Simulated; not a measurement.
Nudged elastic band run: ClH4OSbSi

Input:

```yaml
crystal:
  periodic: [false, false, false]
  atoms:
    - { symbol: O, position_ang: [-1.528875, 1.312723, -0.379439] }
    - { symbol: Sb, position_ang: [0.446226, 1.438158, -0.060125] }
    - { symbol: Si, position_ang: [0.619579, -1.132384, 0.082707] }
    - { symbol: Cl, position_ang: [0.786144, -1.896448, -1.843904] }
    - { symbol: H, position_ang: [-1.783675, 1.945953, -1.062457] }
    - { symbol: H, position_ang: [0.322348, 1.529478, 1.652414] }
    - { symbol: H, position_ang: [1.827531, -1.549182, 0.845136] }
    - { symbol: H, position_ang: [-0.597077, -1.705297, 0.709667] }
basis:
  gaussian: { orbitals: def2-SVP }
hamiltonian:
  xc: cam_b3lyp
neb:
  order_check: false
  images: 7
  f_tol: 0.03
  max_iterations: 60
  initial_path: idpp
  final_atoms:
    - { symbol: O, position_ang: [-1.4303508, 1.39189476, 0.52074654] }
    - { symbol: Sb, position_ang: [0.10136473, 1.29026192, -0.77609107] }
    - { symbol: Si, position_ang: [0.3943255, -1.1826873, -0.10326657] }
    - { symbol: Cl, position_ang: [2.16959225, -1.92028874, -0.90231382] }
    - { symbol: H, position_ang: [-2.14731835, 1.9134476, 0.13860975] }
    - { symbol: H, position_ang: [1.30139146, 1.77516888, 0.35090934] }
    - { symbol: H, position_ang: [0.43355031, -1.34329661, 1.3716741] }
    - { symbol: H, position_ang: [-0.73035411, -1.98149951, -0.65626927] }
```

Command:

```bash
$ dft run input.yaml --threads 2 --pin off --max-ram 3072MiB --backend cpu --events-out ev --progress --plain --runs-dir out
```

Output, in part (warnings, iteration lines, the closing report on the highest movable image, with atoms numbered from 0):

```
NEB end point (image 0): max|allowed force component| = 2.963e-3 eV/Å (the criterion of neb.relax_end_points is 1.000e-2)
NEB end point (image 8): max|allowed force component| = 6.717e-3 eV/Å (the criterion of neb.relax_end_points is 1.000e-2)
NEB iter   1: max|band force component| = 1.092e0 eV/Å  barrier→ = 0.1409 eV  barrier← = 0.1560 eV  Δτ_max = 0.2000 Å  (234 SCF iters)
NEB iter   2: max|band force component| = 1.182e0 eV/Å  barrier→ = 0.2168 eV  barrier← = 0.2320 eV  Δτ_max = 0.0976 Å  (204 SCF iters)
NEB iter   3: max|band force component| = 1.944e-1 eV/Å  barrier→ = 0.0488 eV  barrier← = 0.0640 eV  CI = image 3  Δτ_max = 0.0569 Å  (190 SCF iters)
NEB iter   4: max|band force component| = 7.444e-2 eV/Å  barrier→ = 0.0349 eV  barrier← = 0.0500 eV  CI = image 4  Δτ_max = 0.0208 Å  (179 SCF iters)
NEB iter   5: max|band force component| = 4.306e-2 eV/Å  barrier→ = 0.0341 eV  barrier← = 0.0492 eV  CI = image 4  Δτ_max = 0.0400 Å  (179 SCF iters)
NEB iter   6: max|band force component| = 2.048e-2 eV/Å  barrier→ = 0.0334 eV  barrier← = 0.0485 eV  CI = image 4  Δτ_max = 0.0000 Å  (370 SCF iters)
Total energy: -29042.33872136 eV, -1067.2862624058 hartree
Atom 0 at    -1.540084     1.396582     0.430706 Å, force    -0.005597    -0.016941     0.014968 eV/Å
Atom 1 at     0.279607     1.392680    -0.409375 Å, force     0.000772     0.012293     0.005621 eV/Å
Atom 2 at     0.498412    -1.181643    -0.162265 Å, force     0.008915     0.004236    -0.000642 eV/Å
Atom 3 at     1.318626    -1.954367    -1.912819 Å, force     0.002561    -0.005978    -0.007004 eV/Å
Atom 4 at    -2.115380     2.002301    -0.053074 Å, force     0.005181     0.003398    -0.009030 eV/Å
Atom 5 at     1.115485     1.638659     1.070902 Å, force    -0.000705     0.000897    -0.011221 eV/Å
Atom 6 at     1.389519    -1.586672     0.955734 Å, force    -0.003318    -0.004368     0.007679 eV/Å
Atom 7 at    -0.853983    -1.764539     0.024189 Å, force    -0.007809     0.006464    -0.000371 eV/Å
Dipole moment:    -0.013429     0.329716    -0.063509 e Å
```

The run converged. A vibrational analysis at the climbing image gives one clearly imaginary mode, 44i cm⁻¹: a first-order saddle point.

Final band (atoms are numbered from 1 in the order of the input):

| image | path coordinate (Å) | energy (kJ/mol) | dihedral O1–Sb2–Si3–H7 (°) |
| --- | --- | --- | --- |
| 0 | 0.00 | 0.0 | -157 |
| 1 | 0.47 | 0.5 | -145 |
| 2 | 0.93 | 1.8 | -131 |
| 3 | 1.40 | 2.9 | -117 |
| 4 | 1.87 | 3.2 | -103 |
| 5 | 2.34 | 2.4 | -89 |
| 6 | 2.81 | 0.9 | -76 |
| 7 | 3.29 | -0.7 | -62 |
| 8 | 3.76 | -1.5 | -50 |

Time of the run: 2.4 min on 2 threads of Arm Neoverse V1 (shared host), peak memory 0.28 GiB.
